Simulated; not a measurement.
Reactions of CH₆OSi₂, SMILES `O=C[SiH2][SiH3]`.

Calculated with an electronic-structure code (gas phase, PBE0-D4/def2-TZVP geometries, no zero-point term in ΔE). CBS: MP2 limit from def2 TZ/QZ plus the TZ coupled-cluster correction, frozen cores. Double bonds are as drawn, so ΔE can hold a change between cis and trans. Elements past krypton have def2 core potentials. For Sn outer-core shells are correlated without core-valence functions, which leaves a few kJ/mol of doubt a bond. Each species was taken in one conformer, which may not be the lowest.

Q: Order these by ΔE at CCSD(T)/CBS, lowest first. (An estimate is asked.)
A. `O=C[SiH2][SiH3]` + `CSCF` → `FCS[SiH3]` + `C[SiH2]C=O`
B. `O=C[SiH2][SiH3]` + `BCB[SiH2]F` → `B[SiH2]C=O` + `F[SiH2]BC[SiH3]`
C. `O=C[SiH2][SiH3]` + `CNCN` → `CN[SiH2]C=O` + `NC[SiH3]`
D. `O=C[SiH2][SiH3]` + `S=CS` → `O=CSC=S` + disilane
E. `O=C[SiH2][SiH3]` + `[NH2][SnH2][Cl]` → `O=C[SiH]([SiH3])Cl` + `[NH2][SnH3]`
F. `O=C[SiH2][SiH3]` + `C/C=C\[S][AlH2]` → `O=C[SiH2][SiH2][AlH2]` + `C/C=C/S`
G. `O=C[SiH2][SiH3]` + `OC[SiH2]O` → `O=CO[SiH2]CO` + disilane

A: A (-96.4 kJ/mol), C (-78.2 kJ/mol), G (-51.7 kJ/mol), D (-21.7 kJ/mol), E (+13.8 kJ/mol), B (+28.0 kJ/mol), F (+102.6 kJ/mol).

Largest T1 diagnostic: 0.019, for `O=CSC=S`.

Wall times of runs on species here (5 to 13 atoms): PBE0-D4/def2-TZVP relaxation (21 runs), 6 s to 2.9 min each; PBE0-D4/def2-TZVP vibrational analysis (14 runs), 20 s to 2.9 min each. They ran on 2 to 4 threads of various AMD EPYC, Arm Neoverse and Intel Xeon processors (where recorded). Some hosts were shared, and the program was a development build.
